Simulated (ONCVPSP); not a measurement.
**Pu: one change to an ONCV potential, before and after**

```
Element                 : Pu (Z = 94)
Generator               : ONCVPSP 4.0.1
Type                    : optimised norm-conserving Vanderbilt (ONCV)
Functional              : PBEsol
Relativity              : scalar-relativistic
Frozen core             : [Xe] 4f14 5d10
Valence charge          : 16
Reference configuration : 5f6 6s2 6p6 7s1.75 7p0.25
Partial waves           : 6s+7s: rc 2.00 bohr, ncon 4, nbas 8, qcut 5.6 1/bohr, 2 projectors; 6p+7p: rc 3.35 bohr, ncon 4, nbas 8, qcut 4.7 1/bohr, 2 projectors; d scattering state at 0.16 Ha: rc 2.55 bohr, ncon 4, nbas 7, qcut 4.5 1/bohr, 2 projectors, debl 0.5 Ha; 5f: rc 1.20 bohr, ncon 4, nbas 8, qcut 10.6 1/bohr, 3 projectors, debl 0.5 Ha
Local potential         : polynomial inside 1.15 bohr (lpopt 5, dvloc0 0 Ha)
Core correction         : none
```

In the d channel the program set the typed energies aside and used 0.050, 0.550 Ha.

Change: p: qcut 2.9.

Cutoffs: the cutoffs (Ha) at which the residual kinetic energy of the hardest occupied pseudo-wave falls to 1 and 0.1 mHa per electron; they do not see the model core or the augmentation charge, which bear on the density cutoff. Errors are all-electron minus pseudo energies relative to the spin-unpolarised reference configuration.

**Question.** Predict the effect on cutoff, ghosts and configuration errors.

**Answer.** The potential gets neither clearly harder nor softer (55 Ha and 160 Ha → 55 Ha and 160 Ha); both files keep a bound ghost (f, p, s); of the 4 tests that both files solve, the error grows in 1 and shrinks in 0 by more than 15 % and 0.3 meV (median size 3.0 → 3.3 meV).

| quantity | base | changed |
| --- | --- | --- |
| cutoff, loose | 55 Ha | 55 Ha |
| cutoff, tight | 160 Ha | 160 Ha |
| loose cutoff by channel | s 13 Ha, p 5.6 Ha, f 55 Ha | s 13 Ha, p 4.3 Ha, f 55 Ha |
| bound ghosts | s, p, f | s, p, f |
| GHOST(+) flags under 300 eV | d at 53.5 eV | d at 53.5 eV |
| error for 5f6 6s2 6p6 7s2 7p0, meV [ΔE -0.74 eV] | +0.3 | +0.3 |
| error for 5f6 6s2 6p6 7s1 7p0, meV [ΔE 5.61 eV] | -4.1 | -4.5 |
| error for 5f6 6s2 6p6 7s0 7p0, meV [ΔE 17.26 eV] | -12 | -21 |
| error for 5f6 6s2 6p6 7s1 7p1, meV [ΔE 2.30 eV] | -1.9 | -2.0 |
| s: phases at 2.02 bohr within 0.05 rad from the reference energy up to (Ha; the scan ends near 5) | to the end of the scan | to the end of the scan |
| p: phases at 3.41 bohr within 0.05 rad from the reference energy up to (Ha; the scan ends near 5) | 2.2 | 2.5 |
| d: phases at 2.59 bohr within 0.05 rad from the reference energy up to (Ha; the scan ends near 5) | 1.8 | 1.8 |
| f: phases at 1.22 bohr within 0.05 rad from the reference energy up to (Ha; the scan ends near 5) | to the end of the scan | to the end of the scan |

 A true bound ghost makes a file unfit for plane-wave use even where its test errors are small: the radial tests pick states by their node count and pass the ghost by.

The phases are scanned on a grid, which can step over a narrow ghost, so a range of agreement may be shorter than given.

Time and hardware: of two timed runs behind this, the shorter took 7.3 s of wall time and the longer 7.5 s, on one thread (processor not recorded).
